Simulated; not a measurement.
Q: Species: Ds5+. Configuration: [Rn] 5f14 6d5 (the NIST ground configuration). Calculated with a radial shooting solver on a logarithmic mesh with Libxc functionals: Dirac Kohn-Sham, PBE, spin-unpolarised, spherical densities, point nucleus; open shells are shared between the two j in proportion to 2j + 1.

Spin-orbit splittings of the eigenvalues, e(l+1/2) - e(l-1/2), with zeta = 2 splitting/(2l+1) and mean radii in bohr:

shell  occ.  splitting (eV)  zeta (eV)  <r> j=l-1/2  <r> j=l+1/2
2p        6            9833       6556      0.03247      0.04557
3p        6            2369       1579       0.1020       0.1253
3d       10           411.6      164.6       0.1069       0.1133
4p        6           669.7      446.5       0.2322       0.2750
4d       10           109.6      43.83       0.2667       0.2781
4f       14           31.98      9.137       0.2577       0.2631
5p        6           188.5      125.7       0.4787       0.5641
5d       10           26.80      10.72       0.5996       0.6256
5f       14           5.385      1.538       0.7416       0.7594
6p        6           38.07      25.38        1.041        1.261
6d        5               ?          ?        1.560        1.636

Estimate the 6d splitting.

A: 3.514 eV (zeta = 1.406 eV).

Run time: the run behind this took 0.25 s (wall time) on one thread (processor not recorded).
